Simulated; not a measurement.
Results of a calculation; reference values are marked as such.
Rn69+, configuration [Ne] 3s2 3p5. Level of theory: scalar-relativistic Kohn-Sham, exchange-only LDA, spin-polarised, spherical densities, point nucleus; open shells are filled with parallel spins first (spin-orbit coupling, left out, can overturn this in heavy ions) (a radial shooting solver on a logarithmic mesh with Libxc functionals).

Normalised radial functions P(r) = r R(r), r in bohr:

```
   r/bohr * 2s down (the largest magnitude, 4.16, reaches the edge; | marks zero)
 0.001535                             |       *
 0.002114                             |         *
 0.002911                             |           *
 0.004009                             |             *
 0.005566                             |              *
 0.007665                             |             *
  0.01056                             |           *
  0.01454                             |     *
  0.02018                           * |
  0.02779                *            |
  0.03827      *                      |
   0.0527  *                          |
  0.07316      *                      |
   0.1007               *             |
   0.1387                        *    |
   0.1911                            *|
   0.2652                             *
   0.3653                             *
    0.503                             *
```

2s down: eigenvalue -23609 eV, 1 radial node at r = 0.0187 bohr, <r> = 0.0627 bohr, 90 % of the charge inside 0.0975 bohr.

Cost: the run behind this took 0.12 s (wall time) on one thread (processor not recorded).
